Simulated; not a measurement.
Species: Ru0.5-. Configuration: [Kr] 4d(up 3.5, down 3.5) 5s(up 0.75, down 0.75) (fractional occupations, a model configuration). Calculated with a radial shooting solver on a logarithmic mesh with Libxc functionals: scalar-relativistic Kohn-Sham, PBE, spin-polarised, spherical densities, finite nucleus; Fermi nuclear charge, rms radius 4.4809 fm.

X-ray form factor f0, the Fourier transform of the density (f0(0) = 44.5):

sin(theta)/lambda (1/angstrom),f0 (electrons)
0.05,43.393
0.1,40.832
0.15,37.874
0.2,34.982
0.25,32.294
0.3,29.858
0.4,25.798
0.5,22.737
0.6,20.414
0.8,16.900
1,13.952
1.25,10.817
1.5,8.514
2,6.095

Timing: the run behind this needed 0.19 s of wall time on one thread (processor not recorded).
